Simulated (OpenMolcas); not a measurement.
Tc4+ (d3) in a complex was computed by SS-CASPT2, IPEA 0.25 Eh, imaginary shift 0.1 Eh with the d shell active (OpenMolcas, ANO-RCC-VTZP on the metal). Its lowest spin-free states, and all those of the highest spin:

```tsv
2S+1	Degeneracy	E (cm-1)
4	1	0
4	2	590
2	1	3770
4	1	3990
2	2	5880
2	1	6050
2	1	6260
2	1	6400
2	2	6580
2	2	7160
2	1	7720
2	1	8400
4	2	71210
4	1	74410
4	1	75910
4	2	82300
```

Task: Is the site octahedral, tetrahedral or cube-like, axial, or of lower symmetry?

Result: The states with 2S+1 = 4 have orbital degeneracies 1, 2, 1, 2, 1, 1, 2. There are pairs but no triples, so the site is axial: not cubic, but with a proper or improper axis of order three or more. The run had Tc4+ with 4 ligands (cyanide (C-bound)) in square-planar coordination (D4h) at 1.9 Å. Ligand basis ANO-RCC-VDZP.

Over all roots computed the reference weight is 0.57 to 0.60; a low but even weight reflects the number of correlated electrons. Spin-orbit coupling mixes the spin-free states strongly: the lowest level takes only 61 % from its leading state, an unlabelled state of the same spin as most of the rest. The least metal-like active orbital is 65 % on the metal (Löwdin) and no ligand orbital is active, so the numbers are rough. Ligand-to-metal charge-transfer states are missing. With cyanide B can be far above the real value. With no ligand orbital active B as a rule stays too high, so bands that hang on it stand too high and its fall with covalency is understated. No π* orbital is active, which lowers the field, and the bond length is a model value, so 10Dq can be off either way by tens of per cent, and charge-transfer states below the high d-d states are missing. No measured value stands beside these numbers; the geometry was imposed, not optimised, and the real ion may take another.

Time and hardware: the OpenMolcas run behind this (9 atoms in its input) needed 4.4 min of wall time on one thread of Arm Neoverse V2. Command: `OMP_NUM_THREADS=1 MOLCAS_MEM=2457 MOLCAS_PROJECT=a pymolcas a.inp > a.log`. The host was shared, so the time is rough.
